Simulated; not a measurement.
Geometry (Å), basis def2-TZVPD:
```xyz
1

Si     0.00000     0.00000     0.00000
```

Output of a run of the program:

```
Functional definition: BHLYP
integrals: 0.00 GiB planned
313 factors; their error is unknown
mean field: 0.10 GiB planned
mean field evaluation 1: about -7875.0693 eV, gradient 4.7e0 eV
mean field evaluation 2: about -7875.2514 eV, gradient 2.5e0 eV
mean field evaluation 4: about -7875.2785 eV, gradient 1.0e-1 eV
mean field evaluation 8: about -7875.2956 eV, gradient 2.1e-3 eV
mean field evaluation 16: about -7872.2759 eV, gradient 3.8e0 eV
mean field evaluation 32: about -7874.6468 eV, gradient 1.5e1 eV
mean field -7875.29555312 eV, -289.4117735101 hartree, gradient 1.3e-5 eV, S^2 3.750431; 2 other end points of the search recorded, 0 dependent functions left out
reference -7875.29564907 eV, -289.4117770363 hartree; 9, 6 occupied and 34, 37 virtual orbitals, 313 factors
Total energy: -7875.29564907 eV, -289.4117770363 hartree
```

Write an input that produces this run.

This is not unique; one that fits is 
Input:
```yaml
crystal:
  periodic: [false, false, false]
  atoms:
    - {symbol: Si, position_ang: [0.00000000, 0.00000000, 0.00000000]}
basis:
  gaussian:
    orbitals: def2-TZVPD
hamiltonian:
  xc: {name: BHLYP}
total_charge: -1
magnetization: {spin_polarized: true, initial_magnetization: 3}
scf: {lower_state_search: full}
```
